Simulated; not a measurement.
Reactions of `C[O][In]([Cl])[Br]`.

Program: an electronic-structure code. Geometries: PBE0-D4/def2-TZVP. ΔE: electronic, gas phase. CCSD(T)/CBS is the MP2 limit (def2-TZVPP, def2-QZVPP) plus CCSD(T) − MP2 in def2-TZVPP, frozen cores. def2 core potentials past Kr. For Br, In outer-core shells are correlated without core-valence functions, which leaves a few kJ/mol of doubt a bond. Scalar relativity is left out up to krypton. Each species was taken in one conformer, which may not be the lowest.

```
                                                                                  reaction  CCSD/CBS(def2) (kcal/mol)
            `C[O][In]([Cl])[Br]` + `O[SiH](O)CCl` → `C[O][In]([OH])[Br]` + `O[SiH](Cl)CCl`                       21.6
                     `C[O][In]([Cl])[Br]` + `CC[Si]Cl` → `[Cl][In]([Cl])[Br]` + `CC[Si]OC`                      -20.5
                   `C[O][In]([Cl])[Br]` + `FCC[SiH3]` → `C[O][In]([F])[Cl]` + `[SiH3]CCBr`                       12.9
`C[O][In]([Cl])[Br]` + `O[SiH](F)S[SiH2]Cl` → `CO[SiH](F)S[SiH2]Cl` + `[OH][In]([Cl])[Br]`                       -1.3
                    `C[O][In]([Cl])[Br]` + `BS[SiH3]` → `CBS[SiH3]` + `[OH][In]([Cl])[Br]`                      -26.5
```

(1) Give the CCSD(T)/CBS values in the same order. (An estimate is asked.)

Largest T1 diagnostic: 0.016, for `C[O][In]([F])[Cl]`.

Results:

(1) The calculation gave: 20.7, -19.7, 12.0, -1.1, -26.5 kcal/mol.

Wall times of runs on species here (4 to 13 atoms): PBE0-D4/def2-TZVPP single point (15 runs), 2.4 to 8.5 s each on 2 to 4 threads, plus one NVIDIA H100 GPU for 2 of the runs; PBE0-D4/def2-TZVP vibrational analysis (10 runs), 72 s to 3.4 min each on 2 to 4 threads, plus one NVIDIA H100 GPU for one of the runs. They ran on various AMD EPYC and Arm Neoverse processors (where recorded). Some hosts and some GPUs were shared, and the program was a development build.
